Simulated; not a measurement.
`[BH2][GeH2][SiH2]C`. Total charge 0; spin multiplicity 1.

Cartesian coordinates in Å:
```
B -2.241 0.835 -0.023
Ge -1.265 -0.934 -0.284
Si 1.033 -0.367 -0.669
C 1.787 0.465 0.833
H -2.261 1.366 1.048
H -2.724 1.411 -0.952
H -1.292 -1.844 0.961
H -1.758 -1.754 -1.491
H 1.119 0.532 -1.855
H 1.775 -1.616 -0.997
H 1.269 1.399 1.062
H 1.717 -0.184 1.708
H 2.841 0.692 0.659
```

List the harmonic frequencies (cm⁻¹, unscaled) at PBE0-D4/def2-TZVP. (Best estimate.)

Computed: 42, 86, 129, 160, 174, 334, 380, 420, 511, 527, 598, 657, 680, 715, 753, 846, 877, 887, 924, 940, 1166, 1277, 1450, 1452, 2121, 2132, 2201, 2207, 2588, 2681, 3053, 3138, 3140.

Is this a minimum?

Yes, all 33 modes are real.

Give the ideal-gas thermochemistry at 298.15 K and 1 bar (rigid rotor, harmonic oscillator; point group C1, symmetry number 1).

Zero-point energy 234.7 kJ/mol; H(298) − E = 260.1 kJ/mol; entropy 383.5 J/(mol·K), of which translation 169.8, rotation 114.4, vibration 99.3; G(298) − E = 145.7 kJ/mol. Modes under 100 cm⁻¹ are hindered rotations or soft bends, so the harmonic entropy is rough.

And at 400, 500, 600, 800 and 1000 K?


| T (K) | H − E (kJ/mol) | S (J/mol/K) | G − E (kJ/mol) |
| --- | --- | --- | --- |
| 400 | 275.1 | 426.7 | 104.4 |
| 500 | 292.2 | 464.7 | 59.8 |
| 600 | 311.1 | 499.1 | 11.6 |
| 800 | 353.1 | 559.4 | -94.4 |
| 1000 | 399.6 | 611.2 | -211.6 |

Wall times of runs on this molecule (13 atoms): PBE0-D4/def2-TZVP relaxation, 37 s; PBE0-D4/def2-TZVP vibrational analysis, 2.2 min. They ran on 4 threads of Intel Xeon 6975P-C. The hosts were shared, so the times are rough. The program was a development build.
